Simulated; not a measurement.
Calculated with an electronic-structure code (gas phase, PBE0-D4/def2-TZVP geometries, no zero-point term in ΔE). CCSD(T)/CBS is the MP2 limit (def2-TZVPP, def2-QZVPP) plus CCSD(T) − MP2 in def2-TZVPP, frozen cores. This one scheme is used for every species. Functionals use def2-TZVPP. Elements past krypton have def2 core potentials. For I outer-core shells are correlated without core-valence functions, which leaves a few kJ/mol of doubt a bond.

`[SiH3]C(Cl)I` + `O[SiH]` → `[SiH]O[SiH3]` + `ClCI`  (ligand exchange at the Si–C bond)

CCSD(T)/CBS gives -0.98 eV.

(1) Another level gave -0.85 eV. Which?
A. PBE/def2-TZVPP
B. BLYP/def2-TZVPP
C. r2SCAN0-D4/def2-TZVPP
D. LDA (SPW92)/def2-TZVPP

(2) What do rigid-rotor, harmonic-oscillator terms from PBE0-D4/def2-TZVP frequencies (298.15 K, 1 bar) make of the CCSD(T)/CBS value? (Estimate.)

Largest T1 diagnostic among the species: 0.016.

Answers

(1) D. LDA (SPW92) -0.85, BLYP -1.07, r2SCAN0-D4 -1.03, PBE -0.91 eV.

(2) The calculation gave: ΔZPE = +0.02 eV, ΔH = -0.96 eV, ΔS = 14 J/(mol·K), ΔG = -1.01 eV.

The D4 term adds +0.06 eV with B3LYP and +0.03 eV with PBE0; it sums over pairs of atoms, weighted by their polarisabilities, and B3LYP, whose exchange is more repulsive, gets the larger term. At CCSD(T), def2-SVP lies +0.04 eV from the extrapolated value and def2-TZVPP −0.03 eV. From r2SCAN to r2SCAN0 (25 % exact exchange), in def2-TZVPP and without D4, ΔE moves by −0.04 eV.

B3LYP here is the variant with VWN-RPA as its local correlation; programs differ in this.

CCSD(T)/CBS has its own doubt, a few kJ/mol and more with outer-core shells, so smaller differences from it don't rank the levels.

Wall times of runs on species here (4 to 8 atoms): CCSD(T)/def2-SVP single point (4 runs), 0.2 to 10 s each; r2SCAN0-D4/def2-TZVPP single point (4 runs), 0.7 to 12 s each; MP2/def2-QZVPP single point (3 runs), 4.9 to 16 s each; PBE0-D4/def2-TZVP vibrational analysis (4 runs), 6 s to 3.9 min each. They ran on 2 to 4 threads of Arm Neoverse V1 or Arm Neoverse V2 (where recorded). Some hosts were shared, and the program was a development build.
